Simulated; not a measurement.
(Cl2Al-mu-NCS)2 (Al2C2S2N2Cl4). The state is a singlet with charge 0. Geometry PBE0-D4/def2-SVP, basis def2-TZVP.

```csv
run,HOMO (eV),LUMO (eV)
A,-8.69,-2.72
B,-7.80,-3.39
C,-8.90,-2.62
D,-7.48,-3.53
E,-7.64,-3.77
```

Problem. The runs used LDA (SPW92), PBE, PBE0, r2SCAN, r2SCAN0. Estimate which is which.

Solution. A PBE0 (25 % exact exchange); B r2SCAN (0 % exact exchange); C r2SCAN0 (25 % exact exchange); D PBE (0 % exact exchange); E LDA (SPW92) (0 % exact exchange). Exact exchange lowers occupied and raises empty levels; among semilocal functionals meta-GGAs tend to open the gap a little, and such runs are hard to tell apart. The gap grows from 3.88 eV (LDA (SPW92)) to 6.27 eV (r2SCAN0).

Cost: 5 timed runs behind this (inputs of 12 atoms) took 6.5 to 42 s of wall time each (median 27 s), on 4 threads of Arm Neoverse V2. The hosts were shared, so the times are rough. The program was a development build.
